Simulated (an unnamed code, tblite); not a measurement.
Isomers of As3S3 (doublet), found by a short tight-binding search and relaxed with PBE0-D4/def2-SVP in the unnamed code.

The xTB rows come from tblite. Correlated methods freeze 42 core orbitals; core or outer-core shells of As are correlated, in sets that lack core-valence functions.

Other spin states weren't relaxed.

A:

```xyz
6

As   -0.0910    1.4364   -0.9581
As    1.6787    0.2942    0.2922
As   -1.4927   -0.5024    1.6530
S     1.2994   -0.0729   -1.9057
S     0.5348   -1.3726    1.3303
S    -1.9293    0.2173   -0.4117
```

B:

```xyz
6

As    1.151    0.853    1.083
As   -0.480   -0.951    1.445
As   -0.683    0.232   -1.922
S    -1.892   -0.675   -0.291
S     1.532   -1.288    0.479
S     0.373    1.830   -0.794
```

C:

```xyz
6

As   -0.4651    1.6742    0.4457
As   -1.7114   -0.4326    0.5060
As   -0.3943   -1.8471   -0.9727
S     1.5423   -0.7753   -0.8896
S     1.1305    1.2399   -1.1118
S    -0.1020    0.1409    2.0225
```

Estimate their order by electronic energy at PBE-QIDH/def2-TZVP, counted from the lowest.

B (0.00) < A (0.31) < C (0.69), in eV.

Do the other levels pick the same lowest one?

All that were run do. Energies above each level's lowest (eV):

| level | A | B | C |
| --- | --- | --- | --- |
| GFN1-xTB | 0.12 | 0.00 | 1.17 |
| GFN2-xTB | 0.15 | 0.00 | 0.69 |
| HF/def2-TZVP | 0.22 | 0.00 | 0.74 |
| PBE-D4/def2-TZVP | 0.31 | 0.00 | 0.62 |
| r2SCAN-D4/def2-TZVP | 0.31 | 0.00 | 0.66 |
| B97M-V/def2-TZVP | 0.29 | 0.00 | 0.74 |
| PBE0-D4/def2-TZVP | 0.30 | 0.00 | 0.66 |
| PBE-QIDH/def2-TZVP | 0.31 | 0.00 | 0.69 |
| MP2/def2-TZVP | 0.31 | 0.00 | 0.72 |
Point groups (tolerance 0.1 Å): A Cs, B Cs, C not assigned. A and B have the same bonds, so they are conformers or stereoisomers. Lower isomers may exist.

Timing (inputs of 6 atoms), wall time on Arm Neoverse V1: PBE0-D4/def2-TZVP single point in the unnamed code (3 runs), 22 to 25 s each on 4 threads; MP2/def2-TZVP single point in the unnamed code (3 runs), 24 to 25 s each on 4 threads; B97M-V/def2-TZVP single point in the unnamed code (3 runs), 36 to 38 s each on 4 threads. Each time covers all that its run computed. The hosts were shared, and the unnamed code was a development build.
